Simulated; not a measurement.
A geometry optimisation was started from the structure below. SiH5, start shape: trigonal bipyramidal.

```xyz
6

Si     0.0000     0.0000     0.0000
H      0.0000     0.0000     1.3980
H      0.0000     0.0000    -1.3980
H      1.3980     0.0000     0.0000
H     -0.6990     1.2107     0.0000
H     -0.6990    -1.2107     0.0000
```
Charge 0, spin multiplicity 2.

Q: Where does a relaxation with frozen-core CCSD(T)/def2-TZVP, unrestricted as run take it?

A: After 6 energy evaluations the energy has fallen by 86.1 kJ/mol and the intended bonds are there, in a shape that is trigonal bipyramidal. The end point (D3h): first-order saddle, 692i cm⁻¹. The lowest imaginary mode moves mainly H4, H5, H6. The symmetry of the start probably held the run here.
Followed downhill from there, the structure relaxes by a further 58.1 kJ/mol and now it ends as separated H4Si + H (closest contact H3···H4 3.9 Å), SMILES [H].[SiH4]. No longer counted as bonds: Si1–H3 (1.60 → 4.17 Å). The end point (C3v): shallow minimum of a very loose contact (lowest mode 35 cm⁻¹).

Final geometry:
```xyz
6

Si     0.0000     0.0000     0.5695
H      0.0000     0.0000     2.0503
H      0.0000     0.0000    -3.5959
H      1.3960     0.0000     0.0760
H     -0.6980     1.2090     0.0760
H     -0.6980    -1.2090     0.0760
```

At the end point <S²> of the reference = 0.75. At the end point: Which piece holds the spin is not read from the run. At the end point: Distances between the pieces and their soft modes are only loosely converged. Bonds are judged by distance (1.2 times the sum of covalent radii, 1.32 for bridging hydrogen, 1.5 where pieces are held stiffly; atoms across a flat four-ring of two O, N, S or halogen bridges, and doubly bridged s-block atoms, are not joined).
